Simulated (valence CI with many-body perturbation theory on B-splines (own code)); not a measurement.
E1 transitions of Fl⁹⁹⁺

Level of theory: configuration interaction combined with many-body perturbation theory (CI+MBPT): five valence electrons over a frozen Dirac-Fock core [Ne], a basis of 11 s, 11 p, 10 d, 8 f, 5 g, 2 h functions for each j, with the one-electron correlation potential Σ1, the two-electron term Σ2, the three-electron term Σ3, Breit, model QED; selected CI, second order for the rest, scaled by the run's own slope (own B-spline code, finite nucleus).

The last digits are not significant, and no measured levels were compared; by estimate large intervals hold to a few tenths of a per cent, small ones and those within an open d or f shell to about a per cent. Among the levels kept, up to 4000 cm⁻¹ of a level comes from second order outside the variational space, and about a tenth of that is noise between levels of different J, which matters for small intervals. The start configuration was taken from a lighter ion of the sequence.

Lines 201 to 250 of 541 in falling wavelength, among levels below 66759 × 10³ cm⁻¹, chosen from the strongest by gf and those to the six lowest levels. Wavelengths and rates use the calculated energies. Electric multipoles are in the length gauge, E1 and E2 with the static RPA response of the core. Weak lines are less certain than strong ones. Lines between different terms over intervals too small for the method are left out, as are lines whose strength nearly cancels. The highest levels of a list are the least certain.

Levels are named by their leading jj configuration (3d3/2^4 stands for four electrons in 3d with j = 3/2), which in mixed levels can hold well under half, so a name can repeat and another be missing. Letters in brackets count levels of one name in rising energy.

| λ vac (Å) | Upper | Lower | A (s⁻¹) | log gf | Branch % |
| --- | --- | --- | --- | --- | --- |
| 3.396 | (3s 3p1/2 3p3/2^2 3d5/2) J=5/2 [e] | (3s^2 3p1/2 3p3/2 3d5/2) J=3/2 [b] | 4.52e+13 | -0.33 | 43.7 |
| 3.396 | (3s 3p1/2 3p3/2^2 3d3/2) J=3/2 [g] | (3s^2 3p1/2 3p3/2 3d3/2) J=3/2 [c] | 4.56e+13 | -0.50 | 10.0 |
| 3.393 | (3s 3p1/2 3p3/2^2 3d5/2) J=5/2 [d] | (3s^2 3p1/2 3p3/2 3d5/2) J=7/2 [b] | 2.48e+13 | -0.59 | 45.1 |
| 3.393 | (3s 3p1/2 3p3/2^2 3d3/2) J=1/2 [c] | (3s^2 3p1/2 3p3/2 3d3/2) J=1/2 [b] | 8.95e+13 | -0.51 | 25.9 |
| 3.392 | (3s 3p1/2 3p3/2^2 3d5/2) J=1/2 [c] | (3s^2 3p1/2 3p3/2 3d5/2) J=1/2 | 3.47e+13 | -0.92 | 39.5 |
| 3.392 | (3s 3p1/2 3p3/2^2 3d5/2) J=5/2 [b] | (3s^2 3p1/2 3p3/2 3d5/2) J=3/2 [a] | 1.21e+13 | -0.90 | 17.5 |
| 3.391 | (3s 3p1/2 3p3/2^3) J=5/2 | (3s^2 3p1/2 3p3/2^2) J=5/2 | 8.24e+13 | -0.07 | 99.1 |
| 3.391 | (3s 3p1/2 3p3/2^3) J=1/2 | (3s^2 3p1/2 3p3/2^2) J=1/2 | 7.54e+13 | -0.59 | 65.2 |
| 3.391 | (3s 3p1/2^2 3p3/2 3d5/2) J=7/2 [b] | (3s^2 3p1/2^2 3d5/2) J=5/2 | 6.40e+13 | -0.05 | 96.7 |
| 3.390 | (3p1/2^2 3p3/2^2 3d3/2) J=7/2 | (3s^2 3p1/2 3d3/2^2) J=5/2 | 8.04e+13 | 0.04 | 55.7 |
| 3.389 | (3s 3p1/2 3p3/2^2 3d5/2) J=1/2 [c] | (3s^2 3p1/2 3p3/2 3d5/2) J=3/2 [b] | 4.74e+13 | -0.79 | 53.9 |
| 3.388 | (3s 3p1/2 3p3/2^2 3d3/2) J=3/2 [b] | (3s^2 3p1/2 3p3/2 3d3/2) J=5/2 [a] | 2.16e+13 | -0.83 | 18.6 |
| 3.388 | (3s 3p1/2 3p3/2 3d3/2^2) J=1/2 [c] | (3s^2 3p1/2 3d3/2^2) J=1/2 | 1.08e+14 | -0.43 | 24.3 |
| 3.388 | (3s 3p1/2 3p3/2 3d3/2^2) J=5/2 [b] | (3s 3p1/2^2 3p3/2 3d3/2) J=5/2 [b] | 4.58e+13 | -0.32 | 15.2 |
| 3.388 | (3s 3p1/2 3p3/2^2 3d5/2) J=3/2 [b] | (3s^2 3p1/2 3p3/2 3d5/2) J=5/2 [a] | 3.30e+13 | -0.64 | 46.6 |
| 3.387 | (3s 3p1/2 3p3/2 3d3/2^2) J=3/2 [d] | (3s 3p1/2^2 3p3/2 3d3/2) J=5/2 [b] | 3.48e+13 | -0.62 | 14.4 |
| 3.387 | (3s 3p1/2 3p3/2^2 3d3/2) J=3/2 [c] | (3s^2 3p1/2 3p3/2 3d3/2) J=3/2 [b] | 3.98e+13 | -0.56 | 24.7 |
| 3.386 | (3s 3p1/2 3p3/2^3) J=3/2 [b] | (3s^2 3p1/2 3p3/2^2) J=1/2 | 1.68e+13 | -0.94 | 8.7 |
| 3.386 | (3s 3p1/2 3p3/2^2 3d5/2) J=7/2 [e] | (3s^2 3p1/2 3p3/2 3d5/2) J=7/2 [b] | 7.82e+13 | 0.03 | 72.5 |
| 3.385 | (3s 3p1/2 3p3/2 3d3/2^2) J=5/2 [a] | (3s 3p1/2^2 3p3/2 3d3/2) J=3/2 [a] | 1.98e+13 | -0.69 | 64.8 |
| 3.384 | (3s^2 3p1/2 3p3/2 3d3/2) J=3/2 [a] | (3s^2 3p1/2^2 3p3/2) J=3/2 | 3.00e+13 | -0.69 | 99.4 |
| 3.384 | (3s 3p1/2 3p3/2^2 3d3/2) J=1/2 [d] | (3s^2 3p1/2 3p3/2 3d3/2) J=1/2 [b] | 2.80e+13 | -1.02 | 5.5 |
| 3.383 | (3s 3p1/2 3p3/2^2 3d5/2) J=7/2 [c] | (3s^2 3p1/2 3p3/2 3d5/2) J=5/2 [a] | 1.54e+13 | -0.68 | 16.5 |
| 3.383 | (3s 3p1/2 3p3/2 3d3/2^2) J=3/2 [c] | (3s 3p1/2^2 3p3/2 3d3/2) J=1/2 [b] | 1.91e+13 | -0.88 | 14.7 |
| 3.383 | (3s 3p1/2^2 3p3/2 3d3/2) J=3/2 [b] | (3s^2 3p1/2^2 3d3/2) J=3/2 | 3.24e+13 | -0.65 | 99.1 |
| 3.382 | (3s 3p1/2 3p3/2^2 3d5/2) J=7/2 [d] | (3s^2 3p1/2 3p3/2 3d5/2) J=5/2 [b] | 1.89e+13 | -0.59 | 7.8 |
| 3.382 | (3s 3p1/2 3p3/2^2 3d5/2) J=5/2 [a] | (3s^2 3p1/2 3p3/2 3d5/2) J=7/2 [a] | 1.64e+13 | -0.77 | 31.1 |
| 3.381 | (3s 3p1/2 3p3/2^2 3d3/2) J=5/2 [e] | (3s^2 3p1/2 3p3/2 3d3/2) J=5/2 [b] | 9.16e+13 | -0.03 | 28.7 |
| 3.381 | (3s 3p1/2 3p3/2 3d3/2^2) J=7/2 [b] | (3s 3p1/2^2 3p3/2 3d3/2) J=5/2 [b] | 2.54e+14 | 0.54 | 87.5 |
| 3.380 | (3s 3p1/2 3p3/2^2 3d3/2) J=7/2 [b] | (3s^2 3p1/2 3p3/2 3d3/2) J=7/2 | 3.66e+13 | -0.30 | 23.5 |
| 3.379 | (3s^2 3p1/2 3d3/2^2) J=5/2 | (3s^2 3p1/2^2 3d3/2) J=3/2 | 2.45e+13 | -0.60 | 99.3 |
| 3.379 | (3s 3p1/2 3p3/2^2 3d5/2) J=3/2 [d] | (3s^2 3p1/2 3p3/2 3d5/2) J=3/2 [b] | 3.25e+13 | -0.65 | 21.4 |
| 3.379 | (3s 3p1/2 3p3/2 3d3/2^2) J=5/2 [e] | (3s^2 3p1/2 3d3/2^2) J=3/2 | 2.94e+14 | 0.48 | 47.0 |
| 3.378 | (3p1/2^2 3p3/2 3d3/2^2) J=5/2 | (3s 3p1/2^2 3d3/2^2) J=5/2 | 2.04e+13 | -0.68 | 28.3 |
| 3.377 | (3p1/2^2 3p3/2^2 3d3/2) J=5/2 | (3s^2 3p1/2 3d3/2^2) J=5/2 | 3.52e+13 | -0.44 | 16.1 |
| 3.377 | (3s 3p1/2 3p3/2^3) J=5/2 | (3s^2 3p1/2 3p3/2^2) J=3/2 | 1.36e+11 | -2.86 | 0.2 |
| 3.376 | (3s 3p1/2 3p3/2^2 3d3/2) J=3/2 [c] | (3s^2 3p1/2 3p3/2 3d3/2) J=5/2 [a] | 6.32e+13 | -0.36 | 39.2 |
| 3.375 | (3s 3p1/2 3p3/2 3d3/2^2) J=3/2 [h] | (3s^2 3p1/2 3d3/2^2) J=3/2 | 3.24e+13 | -0.65 | 6.2 |
| 3.375 | (3s 3p1/2 3p3/2^2 3d5/2) J=9/2 [c] | (3s^2 3p1/2 3p3/2 3d5/2) J=9/2 | 4.29e+13 | -0.13 | 44.9 |
| 3.375 | (3s 3p1/2 3p3/2^2 3d3/2) J=3/2 [b] | (3s^2 3p1/2 3p3/2 3d3/2) J=3/2 [a] | 3.18e+13 | -0.66 | 27.3 |
| 3.374 | (3s 3p1/2 3p3/2^2 3d5/2) J=3/2 [e] | (3s^2 3p1/2 3p3/2 3d5/2) J=1/2 | 7.11e+13 | -0.31 | 38.7 |
| 3.374 | (3s 3p1/2 3p3/2^2 3d5/2) J=5/2 [c] | (3s^2 3p1/2 3p3/2 3d5/2) J=3/2 [a] | 5.89e+13 | -0.22 | 49.7 |
| 3.373 | (3s 3p1/2 3p3/2^2 3d3/2) J=3/2 [f] | (3s^2 3p1/2 3p3/2 3d3/2) J=5/2 [b] | 5.32e+13 | -0.44 | 19.4 |
| 3.373 | (3p1/2^2 3p3/2^2 3d3/2) J=5/2 | (3s 3p1/2^2 3p3/2 3d3/2) J=3/2 [b] | 8.32e+13 | -0.07 | 38.2 |
| 3.373 | (3s^2 3p1/2 3d3/2 3d5/2) J=5/2 [a] | (3s^2 3p1/2^2 3d5/2) J=5/2 | 5.38e+12 | -1.26 | 50.7 |
| 3.373 | (3s 3p1/2 3p3/2^2 3d5/2) J=5/2 [e] | (3s^2 3p1/2 3p3/2 3d5/2) J=5/2 [b] | 1.28e+13 | -0.88 | 12.4 |
| 3.373 | (3s 3p1/2 3p3/2 3d3/2^2) J=3/2 [e] | (3s 3p1/2^2 3p3/2 3d3/2) J=5/2 [b] | 4.00e+13 | -0.56 | 14.7 |
| 3.372 | (3s 3p1/2^2 3p3/2^2) J=1/2 | (3s^2 3p1/2^2 3p3/2) J=3/2 | 3.29e+13 | -0.95 | 99.7 |
| 3.371 | (3s 3p1/2 3p3/2^2 3d5/2) J=3/2 [e] | (3s^2 3p1/2 3p3/2 3d5/2) J=3/2 [b] | 7.77e+13 | -0.28 | 42.3 |
| 3.371 | (3s^2 3p1/2 3p3/2 3d3/2) J=5/2 [a] | (3s^2 3p1/2^2 3p3/2) J=3/2 | 9.40e+10 | -3.02 | 41.9 |

Time and hardware: a run of the calculation behind this took 2.8 min of wall time on one thread of Arm Neoverse V1. The host was shared with other jobs.
